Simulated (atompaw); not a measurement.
## promethium (Pm): PAW (atompaw) pseudisation with PBE, scalar-relativistic reference atom.

promethium, PAW, made with atompaw 4.2.0.5 (PBE, scalar-relativistic). Core [Kr] 4d10, reference 4f5 5s2 5p6 5d0 6s1.5 6p0.5. Waves: 5s (bound): rc 2.05 bohr; 6s (bound): rc 3.00 bohr; 5p (bound): rc 2.40 bohr; 6p (bound): rc 3.00 bohr; 5d (bound, empty): rc 2.90 bohr; 5d channel at 2.65 Ry: rc 2.90 bohr; 4f (bound): rc 0.80 bohr; 4f channel at 0.3 Ry: rc 0.80 bohr. Local part: bessel scheme, radius 2.25 bohr. Core correction: smooth core density matched at 2.15 bohr. Augmentation charge: besselshape compensation charge, radius 2.70 bohr; PAW radius 3.00 bohr; waves and projectors: custom rrkj gramschmidtortho.

All-electron outer shells of the reference configuration (PBE, scalar-relativistic, ld1.x):

```tsv
shell	level (eV)	outermost node (bohr)	outermost maximum (bohr)
4p	-237.32	0.31	0.58
4d	-123.38	0.29	0.60
5s	-42.52	0.70	1.29
5p	-23.32	0.75	1.46
6s	-3.90	1.73	3.72
4f	-2.78	–	0.64
5d	-2.29	0.86	2.17
6p	-1.52	2.09	4.96
```

(1) Estimate the cutoffs (Ry, on a coarse ladder) from which the occupation-weighted sum of valence levels, in a spherical-Bessel basis at the reference potential, stays within 10 and 1 mRy of its value at 400 Ry.

(2) What does a ghost test show?

(3) Is the overlap operator S = 1 + Σ q|β⟩⟨β| positive definite (Bessel basis up to 400 Ry)?

(4) Which valence shell sets the plane-wave cutoff?

## Answers

(1) 300 Ry and over 300 Ry.

(2) No extra level below or beside the all-electron valence levels (s, p, d, f tested).

(3) Yes: its lowest eigenvalue is 0.08 (p channel).

(4) 4f: its level needs 300 Ry to come within 1 mRy, against 15 Ry for 6p.

Cost: the atompaw run behind this took 18 s (wall time) on one thread (processor not recorded).
